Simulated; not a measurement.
Method: PBE0-D3(BJ)/def2-SVP. No frequencies were computed at this level.

Input:
```yaml
crystal:
  periodic: [false, false, false]
  atoms:
    - { symbol: C, position_ang: [-0.230776, 1.249471, -1.289034] }
    - { symbol: Si, position_ang: [-0.185241, 0.084698, 0.221162] }
    - { symbol: C, position_ang: [-0.982853, -1.592495, -0.169582] }
    - { symbol: C, position_ang: [1.624447, -0.116638, 0.789293] }
    - { symbol: O, position_ang: [-1.115145, 0.671566, 1.437025] }
    - { symbol: H, position_ang: [0.314318, 0.835139, -2.130585] }
    - { symbol: H, position_ang: [0.210532, 2.216652, -1.062961] }
    - { symbol: H, position_ang: [-1.251276, 1.4255, -1.61629] }
    - { symbol: H, position_ang: [-0.97132, -2.241339, 0.700041] }
    - { symbol: H, position_ang: [-0.459846, -2.102907, -0.971761] }
    - { symbol: H, position_ang: [-2.017602, -1.470557, -0.472639] }
    - { symbol: H, position_ang: [2.235756, -0.579609, 0.021845] }
    - { symbol: H, position_ang: [2.078392, 0.841253, 1.029427] }
    - { symbol: H, position_ang: [1.6887, -0.73921, 1.676962] }
    - { symbol: H, position_ang: [-0.938186, 1.518676, 1.837096] }
basis:
  gaussian: { orbitals: def2-svp }
hamiltonian:
  xc: pbe0
  dispersion: d3bj
relax:
  max_steps: 150
  f_tol: 0.02
scf:
  lower_state_search: light
```

Output:

```
Functional definition: PBE0
1348 factors; integrals over basis functions are off by at most 3.2e-4 eV
mean field evaluation 1: about -13172.1821 eV, gradient 7.7e1 eV
mean field evaluation 2: about -13168.9841 eV, gradient 8.5e1 eV
mean field evaluation 4: about -13185.0349 eV, gradient 2.2e0 eV
mean field evaluation 8: about -13185.0543 eV, gradient 5.5e-2 eV
mean field -13185.05432773 eV, -484.5418093931 hartree, gradient 2.5e-5 eV, S^2 0.000000; 0 other end points of the search recorded, 0 dependent functions left out
reference -13185.05435691 eV, -484.5418104656 hartree; 25, 25 occupied and 99, 99 virtual orbitals, 1348 factors
relax step   1: F+E_penalty+E_count = -13185.32742874 eV  Δ(F+E_penalty+E_count) = +0.000e0 eV  max|allowed force component| = 1.077e0 eV/Å  Δτ_max = 0.0000 Å  (24 SCF iters, accepted)
these checks for a lower state are left out or cut short: starts, cluster_reference, orbital_swaps, neighbouring_geometries, increment
1348 factors; integrals over basis functions are off by at most 3.3e-4 eV
mean field evaluation 16: about -13185.1062 eV, gradient 2.4e0 eV
mean field -13185.12906077 eV, -484.5445557820 hartree, gradient 4.4e-5 eV, S^2 0.000000; 0 other end points of the search recorded, 0 dependent functions left out
reference -13185.12908970 eV, -484.5445568452 hartree; 25, 25 occupied and 99, 99 virtual orbitals, 1348 factors
relax step   2: F+E_penalty+E_count = -13185.40408958 eV  Δ(F+E_penalty+E_count) = -7.666e-2 eV  max|allowed force component| = 6.697e-1 eV/Å  Δτ_max = 0.0427 Å  (24 SCF iters, accepted)
these checks for a lower state are left out or cut short: starts, cluster_reference, orbital_swaps, neighbouring_geometries, increment
1348 factors; integrals over basis functions are off by at most 3.3e-4 eV
mean field -13185.14482877 eV, -484.5451352450 hartree, gradient 5.3e-5 eV, S^2 0.000000; 0 other end points of the search recorded, 0 dependent functions left out
reference -13185.14485769 eV, -484.5451363078 hartree; 25, 25 occupied and 99, 99 virtual orbitals, 1348 factors
relax step   3: F+E_penalty+E_count = -13185.42051294 eV  Δ(F+E_penalty+E_count) = -1.642e-2 eV  max|allowed force component| = 2.919e-1 eV/Å  Δτ_max = 0.0741 Å  (23 SCF iters, accepted)
these checks for a lower state are left out or cut short: starts, cluster_reference, orbital_swaps, neighbouring_geometries, increment
1348 factors; integrals over basis functions are off by at most 3.3e-4 eV
mean field -13185.14806577 eV, -484.5452542028 hartree, gradient 4.9e-5 eV, S^2 0.000000; 0 other end points of the search recorded, 0 dependent functions left out
reference -13185.14809467 eV, -484.5452552648 hartree; 25, 25 occupied and 99, 99 virtual orbitals, 1348 factors
relax step   4: F+E_penalty+E_count = -13185.42394191 eV  Δ(F+E_penalty+E_count) = -3.429e-3 eV  max|allowed force component| = 1.235e-1 eV/Å  Δτ_max = 0.0197 Å  (25 SCF iters, accepted)
these checks for a lower state are left out or cut short: starts, cluster_reference, orbital_swaps, neighbouring_geometries, increment
1348 factors; integrals over basis functions are off by at most 3.3e-4 eV
mean field evaluation 32: about -13185.1481 eV, gradient 2.6e-1 eV
mean field -13185.14829032 eV, -484.5452624547 hartree, gradient 2.1e-5 eV, S^2 0.000000; 0 other end points of the search recorded, 0 dependent functions left out
reference -13185.14831920 eV, -484.5452635160 hartree; 25, 25 occupied and 99, 99 virtual orbitals, 1348 factors
relax step   5: F+E_penalty+E_count = -13185.42422416 eV  Δ(F+E_penalty+E_count) = -2.823e-4 eV  max|allowed force component| = 1.100e-2 eV/Å  Δτ_max = 0.0052 Å  (21 SCF iters, accepted)
1348 factors; integrals over basis functions are off by at most 3.3e-4 eV
mean field -13185.14829032 eV, -484.5452624547 hartree, gradient 2.1e-5 eV, S^2 0.000000; 1 other end points of the search recorded, 0 dependent functions left out
reference -13185.14831920 eV, -484.5452635160 hartree; 25, 25 occupied and 99, 99 virtual orbitals, 1348 factors
Total energy: -13185.42425304 eV, -484.5554038977 hartree
Atom 0 at    -0.241770     1.224721    -1.268598 Å, force     0.000829    -0.000269     0.002514 eV/Å
Atom 1 at    -0.187549     0.082154     0.221414 Å, force    -0.002490    -0.008596    -0.003501 eV/Å
Atom 2 at    -0.956182    -1.571559    -0.179590 Å, force    -0.006148     0.001188     0.006273 eV/Å
Atom 3 at     1.592072    -0.125660     0.785589 Å, force    -0.001910     0.001741    -0.000549 eV/Å
Atom 4 at    -1.127909     0.702254     1.468571 Å, force     0.010998    -0.000720    -0.010238 eV/Å
Atom 5 at     0.332263     0.803315    -2.109811 Å, force     0.000659    -0.001004     0.003869 eV/Å
Atom 6 at     0.188486     2.213001    -1.038942 Å, force     0.000124     0.004625    -0.001809 eV/Å
Atom 7 at    -1.277581     1.378415    -1.609420 Å, force    -0.003475     0.000858     0.000186 eV/Å
Atom 8 at    -0.941119    -2.231340     0.701651 Å, force    -0.001036    -0.002428    -0.000256 eV/Å
Atom 9 at    -0.415677    -2.077572    -0.994748 Å, force     0.004670     0.002315    -0.002651 eV/Å
Atom 10 at    -2.005120    -1.447753    -0.490280 Å, force    -0.001351    -0.002179    -0.000603 eV/Å
Atom 11 at     2.207557    -0.577523    -0.009226 Å, force    -0.003446     0.001998    -0.000747 eV/Å
Atom 12 at     2.051072     0.841439     1.047508 Å, force     0.003912     0.001824     0.002447 eV/Å
Atom 13 at     1.650856    -0.778016     1.670836 Å, force    -0.000689    -0.001201     0.003324 eV/Å
Atom 14 at    -0.869498     1.564324     1.805046 Å, force    -0.000648     0.001849     0.001743 eV/Å
Dipole moment:     0.215117     0.171819    -0.078939 e Å
```

Cost: roughly 20 core-seconds.
